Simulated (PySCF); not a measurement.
C5H11Te, charge +1, singlet, at a GFN2-xTB geometry (a state made from the parent by changing its charge) (core potentials on Te). Base run: DF-BLYP/def2-SVP in PySCF.

Here is a job for PySCF.
```python
from pyscf import gto, scf, dft

mol = gto.M(
    atom='''
C     2.45093753    0.67229573    1.04245502
C     1.93608110    0.09701830   -0.19246417
Te    0.06500009   -0.37297469   -0.71944426
C    -1.04164612    0.23310829    1.12377920
C    -2.33356411   -0.56230883    1.15774630
C    -1.27071350    1.73218822    1.10996991
H     1.69689534    0.86154037    1.80178292
H     2.97924399    1.60418971    0.81177380
H     3.23072044    0.01826996    1.44768547
H     2.67756294   -0.12193408   -0.95601338
H    -0.38908996   -0.06638076    1.94875638
H    -2.86774093   -0.32669023    2.07703197
H    -2.98295095   -0.30602703    0.32166933
H    -2.14559345   -1.63559226    1.14697742
H    -1.77143295    2.01603025    2.03468681
H    -0.33926014    2.29277472    1.04495281
H    -1.91492824    2.02469342    0.28288023
''',
    basis='def2-svp',
    ecp={'Te': 'def2-svp'},
    charge=1,
    verbose=4,
)

mf = dft.RKS(mol)
mf.xc = 'blyp'
mf = mf.density_fit(auxbasis='def2-universal-jkfit')
mf.kernel()
```

Variants of this job, named by their change:

| change | E (Eh) | HOMO (eV) | HOMO-LUMO gap (eV) | core-seconds (rough) | outcome |
|---|---|---|---|---|---|
| base | -464.55239 | -11.35 | 2.88 | 30 | converged |
| functional = tpssh | -464.67655 | -12.00 | 3.69 | 40 | converged |
| functional = pbe; dispersion = d3bjm | -464.47103 | -11.54 | 2.89 | 30 | converged |
| functional = b3lyp; dispersion = d3zero | -464.83509 | -12.29 | 4.25 | 20 | converged |
| functional = camb3lyp | [?] | [?] | [?] | 20 | converged |
| functional = lda,vwn | [?] | [?] | [?] | 20 | converged |
| functional = r2scan | -464.70810 | -11.79 | 3.17 | 40 | converged |
| functional = wb97m_v | - | - | - | - | cut at the time limit |
| functional = hse06 | -464.51267 | -12.11 | 3.84 | 70 | converged |
| functional = bhandhlyp | -464.53384 | -13.27 | 6.34 | 20 | converged |
| functional = b3lyp5 | -464.58594 | -12.20 | 4.25 | 20 | converged |
| functional = mn15 | [?] | [?] | [?] | 30 | converged |
| functional = scan | -464.73152 | -11.76 | 3.18 | 50 | converged |

**Question.** What belongs in the gaps?

**Answer.** 
- functional = camb3lyp, E (Eh): -464.59044
- functional = camb3lyp, HOMO (eV): -13.65
- functional = camb3lyp, HOMO-LUMO gap (eV): 6.82
- functional = lda,vwn, E (Eh): -462.47619
- functional = lda,vwn, HOMO (eV): -11.66
- functional = lda,vwn, HOMO-LUMO gap (eV): 2.86
- functional = mn15, E (Eh): -463.78800
- functional = mn15, HOMO (eV): -12.98
- functional = mn15, HOMO-LUMO gap (eV): 5.66

Absolute energies of different levels of theory aren't comparable as measures of quality.
